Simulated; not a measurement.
A set of 12 reactions (redistribution), with CCSD(T)/CBS values in kJ/mol:

```csv
reaction,ΔE
`C[SiH2][Se]C` + `BBC(C)=O` → `C[Se]C(C)=O` + `BB[SiH2]C`,74.8
`C[SiH](Cl)N[SiH2]Cl` + `[BH2][AlH2]` → `[AlH2][SiH2]Cl` + `BN[SiH](C)Cl`,-94.3
`C[SiH](Cl)N[SiH2]Cl` + `BC(O)[SiH3]` → `OC([SiH3])[SiH2]Cl` + `BN[SiH](C)Cl`,-47.3
`[CH3][AlH][SiH2][SbH2]` + `F[SiH2]Cl` → `[CH3][AlH][SiH2]F` + `Cl[SiH2][SbH2]`,53.6
`C[N](C)[InH][OH]` + `N#[C][Ge]([F])([F])[Cl]` → `C[N](C)[In]([OH])[Cl]` + `N#[C][GeH]([F])[F]`,-54.8
`N[SiH](F)[O][SbH2]` + `CBC(C)N` → `C[CH](N)[SbH2]` + `CBO[SiH](N)F`,-100.9
`B[BH][GeH3]` + `[Cl][SnH3]` → `BBCl` + `[GeH3][SnH3]`,-38.6
`O[B](O)[SbH2]` + `C1O[SiH2]O1` → `O[BH][SbH2]` + `O[SiH]1OCO1`,-15.6
`C=C[Si](N)(O)[SiH3]` + `CO[SiH2][GeH3]` → `CO[Si](N)(O)[SiH3]` + `C=C[SiH2][GeH3]`,-28.0
`C#C[SiH2][AlH][Cl]` + `OBS` → `C#C[SiH2][AlH2]` + `OB(S)Cl`,91.2
`[CH3][In]([F])[I]` + `OC[SeH]` → `[F][InH][I]` + `CC(O)[SeH]`,32.6
`C=N[SiH2][TeH]` + `F[CH2][AlH][SiH3]` → `C=N[SiH2][AlH][SiH3]` + `FC[TeH]`,87.4
```

Gas-phase electronic energies from the program, PBE0-D4/def2-TZVP geometries. CCSD(T)/CBS adds triple-zeta CCSD(T) − MP2 to the extrapolated MP2 energy (def2 sets, frozen cores). This one scheme is used for every species. DFT in def2-TZVPP. B3LYP here is the variant with VWN-RPA as its local correlation; programs differ in this. Elements past krypton have def2 core potentials. For Ge, I, In, Sb, Se, Sn, Te outer-core shells are correlated without core-valence functions, which leaves a few kJ/mol of doubt a bond. Scalar relativity is left out up to krypton. Each species was taken in one conformer, which may not be the lowest.

(1) Give the mean, mean absolute and largest difference (level minus CCSD(T)/CBS, kJ/mol) for: PBE-D4, r2SCAN-D4, PBE0-D4, PBE, r2SCAN, B3LYP, HF/def2-TZVPP, MP2/def2-TZVPP, CCSD/def2-TZVPP, CCSD(T)/def2-TZVPP, MP2/def2-QZVPP, SCS-MP2/def2-QZVPP, MP2/CBS(def2), CCSD/CBS(def2). (Estimate.)

The largest T1 diagnostic in the set is 0.019, for `BBC(C)=O` (customary mark 0.02).

CCSD(T)/CBS is a level of theory with its own doubt, and the functionals carry their triple-zeta basis error, so these figures describe this set and don't rank the functionals.

Results:

(1) The program gave:
| level | mean | mean absolute | largest |
| --- | --- | --- | --- |
| PBE-D4 | -1.9 | 6.2 | -14.9 |
| r2SCAN-D4 | 0.2 | 4.0 | -9.6 |
| PBE0-D4 | -1.3 | 3.8 | -9.3 |
| PBE | -2.7 | 6.4 | -19.1 |
| r2SCAN | -0.1 | 3.9 | -9.7 |
| B3LYP | -2.0 | 4.4 | -16.9 |
| HF/def2-TZVPP | -0.3 | 8.2 | -31.6 |
| MP2/def2-TZVPP | -0.1 | 3.3 | -7.8 |
| CCSD/def2-TZVPP | -1.2 | 2.3 | -6.2 |
| CCSD(T)/def2-TZVPP | -1.4 | 2.7 | 6.4 |
| MP2/def2-QZVPP | 0.9 | 2.8 | 8.8 |
| SCS-MP2/def2-QZVPP | 0.3 | 1.9 | -5.1 |
| MP2/CBS(def2) | 1.4 | 3.1 | 11.1 |
| CCSD/CBS(def2) | 0.2 | 1.8 | -6.3 |

Wall times of runs on species here (4 to 15 atoms): PBE-D4/def2-TZVPP single point (46 runs), 0.7 to 7 s each on 2 to 4 threads, plus one NVIDIA H100 GPU for 6 of the runs; r2SCAN-D4/def2-TZVPP single point (46 runs), 1.1 to 11 s each on 2 to 4 threads, plus one NVIDIA H100 GPU for 6 of the runs; CCSD(T)/def2-QZVPP single point (3 runs), 14 s to 3.7 min each on 2 threads, plus one NVIDIA H100 GPU for 2 of the runs; PBE0-D4/def2-TZVP vibrational analysis (32 runs), 15 s to 5.3 min each on 2 to 4 threads, plus one NVIDIA H100 GPU for one of the runs. They ran on various AMD EPYC, Arm Neoverse and Intel Xeon processors (where recorded). Some hosts and some GPUs were shared, and the program was a development build.
